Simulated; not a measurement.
Ionisation ladder of bismuth, from Bi to Bi8+. Each ion is in the ground configuration listed by NIST, and IE = E(next ion) - E(this ion). Method: scalar-relativistic Kohn-Sham, PBEsol, spin-polarised, spherical densities, finite nucleus; open shells are filled with parallel spins first (spin-orbit coupling, left out, can overturn this in heavy ions); Fermi nuclear charge, rms radius 5.5211 fm; computed with a radial shooting solver on a logarithmic mesh with Libxc functionals.

species,configuration,E (hartree),"IE, Delta-SCF (eV)",-e(HOMO) (eV),HOMO,<r> HOMO (bohr),"IE, NIST (eV)",kind,error (eV)
Bi,[Hg] 6p3,-21518.6269,8.566,5.200,6p up,3.00,7.286,exp.,+1.281
Bi+,[Hg] 6p2,-21518.3121,15.822,12.086,6p up,2.77,16.703,exp.,-0.881
Bi2+,[Hg] 6p1,-21517.7307,23.597,19.658,6p up,2.60,25.571,exp.,-1.974
Bi3+,[Hg],-21516.8635,45.160,40.068,6s,2.01,45.4,exp.,-0.210
Bi4+,[Xe] 4f14 5d10 6s1,-21515.2039,56.825,51.504,6s up,1.95,54.86,exp.,+1.969
Bi5+,[Xe] 4f14 5d10,-21513.1156,89.179,80.689,5d,1.19,88,semi-emp.,+0.779
Bi6+,[Xe] 4f14 5d9,-21509.8383,106.66,97.853,5d down,1.16,103,theory,+3.7
Bi7+,[Xe] 4f14 5d8,-21505.9187,124.74,115.65,5d down,1.14,122,theory,+2.7
Bi8+,[Xe] 4f14 5d7,-21501.3347,143.33,134.01,5d down,1.11,143,theory,+0.3

Reference values: NIST Atomic Spectra Database (exp. = measured, semi-emp. = semi-empirical, theory = theoretical value adopted there). Errors are taken from the NIST values before rounding. The ionisation energy per charge of the ion left behind rises most, in proportion, at Bi3+ ([Hg]), from 7.866 to 11.290 eV. Against the entries that are not theoretical the mean signed error is +1.4 % and the largest +17.6 %. Open shells are spherical and high-spin; term and fine-structure splittings are not resolved. Spin-orbit splitting is averaged out at the scalar-relativistic level.

Run times: 10 timed runs behind this needed 0.28 to 4.2 s of wall time each (median 0.3 s), on one thread (processor not recorded).
